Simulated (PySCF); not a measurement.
`CC#[N]->[Sn]([Cl])([Cl])([Cl])([Cl])<-[N]#CC`, C$_{4}$H$_{6}$Cl$_{4}$N$_{2}$Sn: shieldings with and without spin–orbit coupling

Geometry (Å), atoms numbered from 1 in this order:
```xyz
17

Sn    0.084    0.015    0.004
N     0.079   -0.010    2.321
C     0.022   -0.015    3.470
C    -0.051   -0.021    4.913
H     0.445    0.875    5.313
H     0.446   -0.919    5.305
H    -1.105   -0.022    5.227
N     0.057    0.027   -2.313
C     0.001    0.016   -3.462
C    -0.070    0.002   -4.906
H    -0.704   -0.834   -5.236
H     0.940   -0.121   -5.324
H    -0.500    0.947   -5.264
Cl    2.470    0.028   -0.014
Cl   -2.304    0.002    0.014
Cl    0.068    2.401    0.033
Cl    0.093   -2.373   -0.018
```

Calculated values (PySCF 2.14.0): GIAO shieldings, PBE0/pcSseg-1 (x2c-TZVPall-2c with s functions decontracted on Sn, pcSseg-1 with s functions decontracted on Cl), isolated molecule, finite nuclei, PBE0-D3(BJ)/def2-SVP geometry.

Equivalent atoms are averaged.

Isotropic shieldings, spin-free X2C:
```
               atoms  σ (ppm)
                 Sn1     3039
 Cl14/Cl15/Cl16/Cl17    612.8
               N2/N8     10.2
               C3/C9     68.0
              C4/C10    183.2
H5/H6/H7/H11/H12/H13    29.06
```

(1) Give the shieldings of the two-component calculation and the changes.

(2) How much does spin–orbit coupling lower the total energy, and what happens to the HOMO–LUMO gap?

Answers

(1) 
```tsv
atoms	place against the nearest atom past Zn	spin change	σ, full (ppm)
Sn1	itself	+1155	4194
Cl14/Cl15/Cl16/Cl17	bonded	+40.5	653.3
N2/N8	bonded	+4.8	15.0
C3/C9	2 bonds away	+0.6	68.6
C4/C10	3 bonds away	+0.5	183.7
H5/H6/H7/H11/H12/H13	4 bonds away	+0.01	29.07
```

Spin change: spin–orbit X2C less spin-free X2C; at a heavy nucleus it also holds the spin-dependent field terms, which shield all compounds of the element alike (a few ppm at F already). Among H and C the largest spin change is at C3/C9 (2 bonds away): shielded by 0.6 ppm, so its chemical shift falls against a spin-free estimate.

(2) With screened-nuclear spin–orbit coupling the energy falls by 22.5 eV, nearly all of it in the cores of the heavy atoms; the gap stays at 5.40 eV.

Timing: of two timed runs behind this (inputs of 17 atoms), the shorter needed 5 min of wall time and the longer 17 min, on one thread of Arm Neoverse V2. The hosts were shared, so the times are rough.
